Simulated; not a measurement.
Cost and result for the atomization energy of C$_{12}$H$_{10}$Cl$_{2}$Si, SMILES `Cl[Si](Cl)(c1ccccc1)c1ccccc1` (25 atoms, 26 bonds).

| atom | x (Å) | y (Å) | z (Å) |
| --- | --- | --- | --- |
| Cl1 | 1.3635 | -2.9206 | 0.7147 |
| Si2 | 0.5720 | -1.0647 | 1.1063 |
| Cl3 | 0.6851 | -0.7725 | 3.1375 |
| C4 | -1.2020 | -1.0203 | 0.5723 |
| C5 | -2.1396 | -0.2494 | 1.2605 |
| C6 | -3.4472 | -0.1579 | 0.8094 |
| C7 | -3.8344 | -0.8361 | -0.3366 |
| C8 | -2.9135 | -1.6073 | -1.0305 |
| C9 | -1.6065 | -1.6982 | -0.5790 |
| C10 | 1.6052 | 0.2145 | 0.2545 |
| C11 | 2.9825 | 0.2912 | 0.4715 |
| C12 | 3.7439 | 1.2559 | -0.1647 |
| C13 | 3.1386 | 2.1590 | -1.0291 |
| C14 | 1.7729 | 2.0945 | -1.2547 |
| C15 | 1.0102 | 1.1273 | -0.6160 |
| H16 | -1.8479 | 0.2772 | 2.1627 |
| H17 | -4.1666 | 0.4406 | 1.3565 |
| H18 | -4.8578 | -0.7672 | -0.6877 |
| H19 | -3.2153 | -2.1432 | -1.9231 |
| H20 | -0.8959 | -2.3111 | -1.1234 |
| H21 | 3.4645 | -0.4114 | 1.1435 |
| H22 | 4.8123 | 1.3055 | 0.0115 |
| H23 | 3.7356 | 2.9142 | -1.5278 |
| H24 | 1.2989 | 2.7979 | -1.9297 |
| H25 | -0.0582 | 1.0821 | -0.7985 |

The species carries charge 0 and has multiplicity 1. All single points use the PBE0-D4/def2-TZVP geometry. It is one conformer, not always the lowest. Program: an electronic-structure code. All runs use 11 threads of an AMD EPYC 7R13 on a shared host and a whole NVIDIA H100 80 GB. Times are those of one run each, without the atoms' runs, and a repeat can differ threefold. Electronic energies, without spin–orbit coupling; frozen cores. CCSD(T)/CBS adds CCSD(T) − MP2 in def2-TZVPP to the MP2 limit, and its time is that of the two runs behind it. T1 = 0.010; the RHF reference is unstable towards UHF. HSE06 is the plane-wave form, built on full-range PBE exchange.

CCSD(T)/CBS is a level of theory with its own doubt, some kJ/mol a heavy atom from the limit and from the frozen cores, so smaller differences don't rank the functionals.

| level | functions | wall time | atomization (kJ/mol) | difference from CCSD(T)/CBS | per bond |
| --- | --- | --- | --- | --- | --- |
| BHLYP-D4/def2-TZVPP | 638 | 2.6 s | 11663.7 | -309.2 | -11.9 |
| PBE0-D4/def2-TZVPP | 638 | 2.7 s | 12233.0 | 260.1 | 10.0 |
| r2SCANh-D4/def2-TZVPP | 638 | 3 s | 12047.5 | 74.6 | 2.9 |
| HSE06-D4/def2-TZVPP | 638 | 3 s | 12242.3 | 269.4 | 10.4 |
| r2SCAN-D4/def2-TZVPP (with forces) | 638 | 3.2 s | 12120.8 | 147.9 | 5.7 |
| B97M-V/def2-TZVPP | 638 | 3.4 s | 12092.7 | 119.8 | 4.6 |
| ωB97X-V/def2-TZVPP | 638 | 3.6 s | 12016.5 | 43.6 | 1.7 |
| B2PLYP/def2-TZVPP | 638 | 4 s | 11900.3 | -72.6 | -2.8 |
| PBE-QIDH/def2-TZVPP | 638 | 4 s | 12101.5 | 128.6 | 4.9 |
| CCSD(T)/def2-SVP | 272 | 6 s | 11507.2 | -465.7 | -17.9 |
| MP2/def2-QZVPP | 1194 | 9 s | 12255.0 | 282.1 | 10.8 |
| CCSD(T)/def2-TZVPP | 638 | 100 s | 11679.4 | -293.5 | -11.3 |
| CCSD(T)/CBS(def2) | – | 110 s | 11972.9 | 0.0 | 0.0 |

The D4 term adds +162.7 kJ/mol with B3LYP and +88.6 kJ/mol with PBE0; it sums over pairs of atoms, weighted by their polarisabilities, and B3LYP, whose exchange is more repulsive, gets the larger term. Leaving LDA and LC-ωPBE aside and taking each functional with its dispersion term where it has one, the values, not all of them listed here, spread over 791.8 kJ/mol, from BHLYP-D4 to PBE-D4. LDA lies +1514.4 kJ/mol from PBE without D4, its usual overbinding. From PBE to PBE0 (25 % exact exchange), in def2-TZVPP and without D4, the atomization energy moves by −208.8 kJ/mol: exact exchange takes away binding that semilocal exchange gives to molecules.

B3LYP here is the variant with VWN-RPA as its local correlation; programs differ in this.
